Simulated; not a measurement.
Q: Coulomb parameter of the 5f shell of the mendelevium ion Md2+ in the model configuration [Rn] 5f12 7p1, as a second difference U = [E(n + 1) + E(n - 1) - 2 E(n)] / (1)^2 with all orbitals relaxed. "Bare": the charge of the atom changes with n. "Screened": the 7p shell takes up the change at fixed total charge, which measures U(5f,5f) + U(7p,7p) - 2 U(5f,7p). Method: scalar-relativistic Kohn-Sham, BLYP, spin-unpolarised, spherical densities, point nucleus; computed with a radial shooting solver on a logarithmic mesh with Libxc functionals. Estimate both.

A: U(bare) = 15.164 eV, U(screened by 7p) = 6.477 eV, against the Slater integral F0(5f,5f) = 23.934 eV with frozen orbitals.

Run times: 5 timed runs behind this needed 0.16 to 0.17 s of wall time each (median 0.17 s), on one thread (processor not recorded).
